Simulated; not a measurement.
The numbers below are computed, except where a source is named.
The technetium ion Tc4+, 39 electrons, occupied as [Kr] 4d3 (the NIST ground configuration).

Code: a radial shooting solver on a logarithmic mesh with Libxc functionals. Model: scalar-relativistic Kohn-Sham, BLYP, spin-polarised, spherical densities, finite nucleus; open shells are filled with parallel spins first (spin-orbit coupling, left out, can overturn this in heavy ions); Fermi nuclear charge, rms radius 4.4112 fm.

Energy parts (eV):
| part | energy |
|---|---|
| total | -116538.344 |
| kinetic | 120341.640 |
| electron-nucleus | -279013.641 |
| Hartree | 45601.474 |
| exchange-correlation | -3467.817 |

Orbitals (lengths in bohr, moments of r in powers of bohr; <r^-3> diverges for s and p1/2; r(90%) holds 90 % of the orbital's charge):
orbital  occ.  eigenvalue (eV)  <r^-3>  r(90%)     <r^2>
1s down     1        -20919.27       -  0.0614  0.001586
1s up       1        -20919.27       -  0.0614  0.001586
2s up       1        -3025.674       -   0.231   0.02638
2s down     1        -3025.184       -   0.231   0.02638
2p up       3        -2713.273    2770   0.212   0.02076
2p down     3        -2712.904    2770   0.212   0.02076
3s up       1        -565.6842       -   0.613    0.1977
3s down     1        -565.4220       -   0.613    0.1976
3p up       3        -463.1911   468.7   0.629    0.2017
3p down     3        -462.8950   468.5   0.628    0.2016
3d up       5        -297.3209   62.77   0.636    0.1909
3d down     5        -296.8651   62.75   0.636    0.1907
4s up       1        -119.9708       -    1.51     1.232
4s down     1        -117.5639       -    1.51     1.225
4p up       3         -91.3869   73.74    1.68     1.486
4p down     3         -88.8425   74.68    1.68     1.483
4d up       3         -50.0291   6.518    2.19     2.406
4d down     0         -47.5310   6.451    2.24     2.479
5s up       0         -38.6772       -    3.43     6.524
5s down     0         -37.6787       -    3.49     6.771
5p up       0         -31.1515   14.23    3.89     8.370
4f up       0         -18.9012  0.1784    4.41     9.470

The highest occupied level is 4d up at -50.029 eV. The electron density at the nucleus is 1.023e+05 e/bohr^3 (large components only).

Run time: the run behind this took 0.37 s of wall time on one thread of Intel Xeon Platinum 8259CL. The host was shared with other jobs.
